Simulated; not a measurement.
Q: These are the eigenvalues of the occupied orbitals of an atom or ion with whole-number occupations (eV). All-electron calculation, Dirac Kohn-Sham, LB94 model potential, spin-unpolarised, spherical densities, finite nucleus; Fermi nuclear charge, rms radius of each element as measured or else 0.836 A^(1/3) + 0.57 fm. Program: a radial shooting solver on a logarithmic mesh with Libxc functionals.

1s1/2: -143707.4
2s1/2: -33864.08
2p1/2: -33139.88
2p3/2: -27735.10
3s1/2: -13574.28
3p1/2: -13308.10
3p3/2: -11835.00

Which element is it, and in what charge state? The configuration may be excited. Open shells, if any, fill j = l - 1/2 first.

A: Z = 98, californium, charge +83: Cf83+ in [Ne] 3s2 3p3. The list shows which subshells hold electrons but not how many an open one holds; the 1s level, -5281.1 hartree, gives Z - s = 102.8 by -(Z - s)^2/2, which with screening and relativity narrows Z to a few neighbours, and the depths of the outer levels then fix element, charge and occupations together.

The run behind this took 0.07 s (wall time) on one thread (processor not recorded).
